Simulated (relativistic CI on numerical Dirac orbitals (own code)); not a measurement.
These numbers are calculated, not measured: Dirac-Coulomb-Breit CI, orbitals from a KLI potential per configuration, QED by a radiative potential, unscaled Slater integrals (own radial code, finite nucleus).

CI space (outside the closed core [Xe] 4f14 5d10 6s2): 5f¹⁴6p⁶6d³, 5f¹⁴6p⁶6d²7s, 5f¹⁴6p⁶6d²6f, 5f¹⁴6p⁶6d²7p, 5f¹⁴6p⁶6d7s7p, 5f¹⁴6p⁵6d⁴, 5f¹⁴6p⁶6d²6g, 5f¹⁴6p⁶6d²7d, 5f¹⁴6p⁶6d²8s, 5f¹⁴6p⁶6d²8p, 5f¹⁴6p⁶6d6f7s, 5f¹⁴6p⁶6d²7f, 5f¹⁴6p⁶6d²5g, 5f¹⁴6p⁶6d²9s, 5f¹³6p⁶6d⁴, 5f¹⁴6p⁶6d²9p, 5f¹⁴6p⁵6d³6f, 5f¹³6p⁶6d³7s, 5f¹³6p⁶6d³5g, 5f¹⁴6p⁵6d³7s, 5f¹⁴6p⁶6d5g6f, 5f¹⁴6p⁶6d6f6g, 5f¹⁴6p⁶6d7s², 5f¹⁴6p⁶6f7s², 5f¹⁴6p⁶7s²7p, 5f¹⁴6p⁶6g7s², 5f¹⁴6p⁶7s²7d, 5f¹⁴6p⁶6d6f², 5f¹⁴6p⁶6f²7s, 5f¹⁴6p⁶6f³, 5f¹⁴6p⁶6f²7p, 5f¹⁴6p⁶6f²6g, 5f¹⁴6p⁶6f²7d, 5f¹⁴6p⁶6d7p², 5f¹⁴6p⁶7s7p², 5f¹⁴6p⁶6f7p², 5f¹⁴6p⁶7p³, 5f¹⁴6p⁶6g7p², 5f¹⁴6p⁶7p²7d, 5f¹⁴6p⁶6d5g², 5f¹⁴6p⁶5g²7s, 5f¹⁴6p⁶5g²6f, 5f¹⁴6p⁶5g²7p, 5f¹⁴6p⁶5g²6g, 5f¹⁴6p⁶5g²7d, 5f¹⁴6p⁶6d6g², 5f¹⁴6p⁶6g²7s, 5f¹⁴6p⁶6f6g², 5f¹⁴6p⁶6g²7p, 5f¹⁴6p⁶6g³, 5f¹⁴6p⁶6g²7d, 5f¹⁴6p⁶6d5g7s, 5f¹⁴6p⁶5g7s², 5f¹⁴6p⁶5g6f7s, 5f¹⁴6p⁶5g7s7p, 5f¹⁴6p⁶5g6g7s, 5f¹⁴6p⁶5g7s7d, 5f¹⁴6p⁶6d6f7p, 5f¹⁴6p⁶6f7s7p, 5f¹⁴6p⁶6f6g7p, 5f¹⁴6p⁶6f7p7d, 5f¹⁴6p⁶6d6g7s, 5f¹⁴6p⁶6f6g7s, 5f¹⁴6p⁶6g7s7p, 5f¹⁴6p⁶6g7s7d. Double excitations out of closed p, d and f shells are left out; levels of such configurations are missing from the list, as are those of other unlisted configurations, and high levels can miss mixing partners. These lack a partner that the ground configuration has and come out too high: 5f¹⁴6p⁶6d²8s, 5f¹⁴6p⁶6d²8p, 5f¹⁴6p⁶6d²7f, 5f¹⁴6p⁶6d²5g, 5f¹⁴6p⁶6d²9s.

At this charge configurations can still be misplaced by up to about 7 % of their energy. Terms inside the open d or f shell come out 10 to 20 % too wide with unscaled integrals. Levels and lines within the n = 5 or 6 shells can be off by up to 10 % or somewhat more, and those that change n by about 2 %, since core polarisation is missing.

Outline of the computed level scheme of Mt VII. Lowest level of each configuration: 5f¹⁴6p⁶6d³ ⁴F3/2 at 0.0000 eV; 5f¹⁴6p⁶6d²7s ⁴F3/2 at 8.4042 eV; 5f¹⁴6p⁶6d²7p ⁴G°5/2 at 18.0773 eV; 5f¹⁴6p⁶6d7s² ²D3/2 at 19.6945 eV.

Some strong electric-dipole decays among the lowest 45 levels: 5f¹⁴6p⁶6d²7p ²D°3/2 → 5f¹⁴6p⁶6d³ ⁴F3/2 (4.9e+09 s⁻¹); 5f¹⁴6p⁶6d²7p ⁴D°1/2 → 5f¹⁴6p⁶6d³ ⁴F3/2 (4.4e+09 s⁻¹); 5f¹⁴6p⁶6d²7p ⁴P°1/2 → 5f¹⁴6p⁶6d³ ⁴P3/2 (3.1e+09 s⁻¹); 5f¹⁴6p⁶6d²7p ²G°9/2 → 5f¹⁴6p⁶6d³ ²G9/2 (2.8e+09 s⁻¹); 5f¹⁴6p⁶6d²7p ⁴F°5/2 → 5f¹⁴6p⁶6d³ ⁴F5/2 (2.0e+09 s⁻¹); 5f¹⁴6p⁶6d²7p ²D°3/2 → 5f¹⁴6p⁶6d³ ⁴P1/2 (2.0e+09 s⁻¹); 5f¹⁴6p⁶6d²7p ⁴F°5/2 → 5f¹⁴6p⁶6d³ ⁴P3/2 (1.6e+09 s⁻¹); 5f¹⁴6p⁶6d²7p ²D°3/2 → 5f¹⁴6p⁶6d³ ⁴F5/2 (1.3e+09 s⁻¹).

LS names give the leading component of a level, which can be under half, so a name can repeat, a term be missing and a line seem to break the LS rules.

Timing: the run behind this took 32 s on one thread of Arm Neoverse N1. The host was shared, so the time is rough.
